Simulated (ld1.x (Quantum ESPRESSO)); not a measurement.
Logarithmic derivatives: La (Z = 57), PAW

```json
{
 "Element": "La (Z = 57)",
 "Generator": "ld1.x (Quantum ESPRESSO) 7.5",
 "Type": "PAW",
 "Functional": "PBE",
 "Relativity": "scalar-relativistic",
 "Frozen core": "[Kr] 4d10 5s2",
 "Valence charge": "9",
 "Reference configuration": "4f0 5p6 5d0 6s0 6p0 (charge +3)",
 "Partial waves": "6s (bound, empty): rcut 2.70, rcutus 3.15 bohr; 6s channel at 0.2 Ry: rcut 2.70, rcutus 3.15 bohr; 5p (bound): rcut 2.55, rcutus 3.15 bohr; 6p (bound, empty): rcut 2.55, rcutus 3.15 bohr; 5d (bound, empty): rcut 3.40, rcutus 3.90 bohr; 5d channel at -0.6 Ry: rcut 3.40, rcutus 3.90 bohr; 4f (bound, empty): rcut 1.10, rcutus 1.40 bohr; 4f channel at -1.7 Ry: rcut 1.10, rcutus 1.40 bohr",
 "Local potential": "all-electron potential smoothed inside 2.90 bohr (lloc = -1)",
 "Core correction": "Bessel-smoothed model core, default radius (core density twice the valence density)",
 "Augmentation charge": "PSQ, inside the norm-conserving radii"
}
```

The phase is arctan(r·u′/u) with u = r·R(r), unwrapped; energies in Ry, scanned from -5 to 5 Ry. A pole is an energy at which the radial function vanishes at the test radius. The pseudo phase is shifted by a multiple of π to meet the all-electron one at the reference energy, and phase errors are pseudo minus all-electron; the curves can meet again beyond the range given. Levels narrower than the energy grid can be missing from the lists of poles. Where the grid stepped over a known ghost or core level, its pole and its step of π were put in at the level’s energy.

For each channel, where are the poles, and over which energies does the pseudopotential scatter like the atom?

```tsv
channel	radius (bohr)	reference energy (Ry)	poles, all-electron	poles, pseudo	unbroken range about the reference energy with phases within 0.05 rad	phase error 1 Ry above the reference energy (rad)
s	4.27	-1.49	-4.53, -0.99, 2.49	-0.99, 2.33	-4.5 to 0.5	-0.002
p	4.27	-1.17	-3.28, -0.34, 3.31	-3.28, -0.40, 1.24	below 0.0	-0.030
d	4.27	-1.72	-1.62, 0.87, 4.76	-1.62, 0.49, 3.08	below 0.2	-0.001
f	4.27	-2.01	0.06, 2.73	0.06, 2.93	below 0.9	+0.000
```

The ghost test of this file was not conclusive. Its overlap operator is not positive definite in a basis up to 400 Ry (lowest eigenvalue s -0.05), so the file is unfit for use: the generalised eigenproblem breaks down once the basis is large enough, and its test numbers describe a broken file.

Phases in the s channel:

| E (Ry) | all-electron | pseudo |
| --- | --- | --- |
| -5.00 | 4.583 | 1.442 |
| -4.74 | 4.576 | 1.437 |
| -4.48 | 1.439 | 1.430 |
| -4.22 | 1.425 | 1.423 |
| -3.96 | 1.416 | 1.414 |
| -3.70 | 1.405 | 1.404 |
| -3.44 | 1.392 | 1.391 |
| -3.18 | 1.376 | 1.375 |
| -2.92 | 1.354 | 1.353 |
| -2.66 | 1.323 | 1.321 |
| -2.40 | 1.272 | 1.271 |
| -2.14 | 1.174 | 1.172 |
| -1.88 | 0.886 | 0.882 |
| -1.62 | -0.521 | -0.522 |
| -1.36 | -1.342 | -1.342 |
| -1.10 | -1.527 | -1.528 |
| -0.84 | -1.615 | -1.616 |
| -0.58 | -1.678 | -1.680 |
| -0.32 | -1.743 | -1.745 |
| -0.06 | -1.831 | -1.832 |
| 0.20 | -1.998 | -1.998 |
| 0.46 | -2.497 | -2.514 |
| 0.72 | -3.795 | -3.872 |
| 0.98 | -4.333 | -4.377 |
| 1.24 | -4.502 | -4.533 |
| 1.50 | -4.583 | -4.607 |
| 1.76 | -4.632 | -4.652 |
| 2.02 | -4.667 | -4.684 |
| 2.28 | -4.694 | -4.708 |
| 2.54 | -4.717 | -4.730 |
| 2.80 | -4.738 | -4.749 |
| 3.06 | -4.759 | -4.769 |
| 3.32 | -4.782 | -4.790 |
| 3.58 | -4.810 | -4.814 |
| 3.84 | -4.847 | -4.843 |
| 4.10 | -4.904 | -4.884 |
| 4.36 | -5.013 | -4.948 |
| 4.62 | -5.313 | -5.064 |
| 4.88 | -6.560 | -5.349 |

Time and hardware: the run behind this took 2.8 s of wall time on one thread (processor not recorded).
